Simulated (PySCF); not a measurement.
Precursor series Zn F-N(CH3)2. Gas-phase values, no solvent. One relaxed conformer stands for each flexible species; it need not be the lowest.

The charge on the central atom (Mulliken) from two functionals at the same geometries (TPSS-D3(BJ)/def2-SVP), both in PySCF: PBE-D3(BJ)/def2-TZVP and TPSSh-D3(BJ)/def2-TZVP. 

| species | PBE-D3(BJ)/def2-TZVP (e) |
|---|---|
| 0 of 2 F replaced by N(CH3)2 ([Zn(F)2]) | 0.83 |
| 1 of 2 F replaced by N(CH3)2 ([Zn(F)(N(CH3)2)]) | 0.42 |
| 2 of 2 F replaced by N(CH3)2 ([Zn(N(CH3)2)2]) | 0.05 |

**Question.** What does TPSSh-D3(BJ)/def2-TZVP give for each?

**Answer.** 
- 0 of 2 F replaced by N(CH3)2 ([Zn(F)2]): 0.93
- 1 of 2 F replaced by N(CH3)2 ([Zn(F)(N(CH3)2)]): 0.52
- 2 of 2 F replaced by N(CH3)2 ([Zn(N(CH3)2)2]): 0.16
Over these rows, drawn at random from the members with no instability flagged (it was tested for open shells, ions and some series alone), PBE minus TPSSh-D3(BJ): mean -0.10 e, from -0.11 e to -0.09 e.
